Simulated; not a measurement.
Values are calculated unless marked as measured or tabulated.
All-electron atom: Sg4+ in [Xe] 4f14 5d10 5f14 6s1.75 6p6 6d2 7s0.25 (fractional occupations, a model configuration). Code: a radial shooting solver on a logarithmic mesh with Libxc functionals. Model: scalar-relativistic Kohn-Sham, B86b exchange with PBE correlation, spin-polarised, spherical densities, point nucleus; open shells are filled with parallel spins first (spin-orbit coupling, left out, can overturn this in heavy ions).

Normalised radial functions P(r) = r R(r), r in bohr:

```
   r/bohr * 5f up, o 7s down (the largest magnitude, 1.18, reaches the edge; | marks zero, & curves that meet)
0.0007523                             *o
 0.001187                             *o
 0.001888                             * o
 0.002979                             * o
 0.004737                             * o
 0.007474                             *o
  0.01189                             &
  0.01891                           o *
  0.02983                           o *
  0.04744                             o*
  0.07485                             |  o *
    0.119                             |o         *
   0.1878                        o    |              *
   0.2987                             | o  *
   0.4751           *                 |    o
   0.7495  *                  o       |
    1.192             *             o |
    1.881                        *    |               o
    2.991                            *|            o
    4.719                             *  o
    7.506                             &
```

5f up: eigenvalue -72.437 eV, 1 radial node at r = 0.332 bohr, <r> = 0.857 bohr, 90 % of the charge inside 1.32 bohr. 7s down (empty): eigenvalue -38.966 eV, 6 radial nodes at r = 0.0115, 0.0494, 0.128, 0.277, 0.570, 1.26 bohr, <r> = 2.41 bohr, 90 % of the charge inside 3.39 bohr.

Run time: the calculation behind this took 0.4 s (wall time) on one thread (processor not recorded).
